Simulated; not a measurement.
Program: an electronic-structure code. Geometries: PBE0-D4/def2-TZVP. ΔE: electronic, gas phase. CBS: MP2 limit from def2 TZ/QZ plus the TZ coupled-cluster correction, frozen cores. DFT in def2-TZVPP. One conformer a species, not always the lowest.

Reaction (formal exchange of groups at a C–C bond): `CC(=N)CCl` + `C[S][AlH][Cl]` → `C[S][Al]([CH3])[Cl]` + `N=CCCl`

```json
{"level": "PBE0-D4", "ΔE (kJ/mol)": "-30.4"}
{"level": "ωB97X-V", "ΔE (kJ/mol)": "-26.7"}
{"level": "B2PLYP", "ΔE (kJ/mol)": "-30.3"}
{"level": "CCSD/CBS(def2)", "ΔE (kJ/mol)": "-29.1"}
```

Problem. What does CCSD(T)/CBS give? (An estimate is asked.)

Solution. Computed: -29.8 kJ/mol. The listed levels differ from it by -0.6, 3.1, -0.5, 0.7 kJ/mol.

Largest T1 diagnostic among the species: 0.011.

In def2-TZVPP, CCSD(T) changes the Hartree–Fock value by −7.8 kJ/mol (the triples alone add −0.7 kJ/mol) and MP2 changes it by −9.1 kJ/mol.

CCSD(T)/CBS has its own doubt, a few kJ/mol and more with outer-core shells, so smaller differences from it don't rank the levels.

Wall-clock times of runs on species here (8 to 11 atoms): PBE0-D4/def2-TZVPP single point (4 runs), 2.5 to 3.9 s each; PBE0-D4/def2-TZVP vibrational analysis (3 runs), 96 s to 1.8 min each. They ran on 2 to 4 threads of Arm Neoverse V1 (where recorded). Some hosts were shared, and the program was a development build.
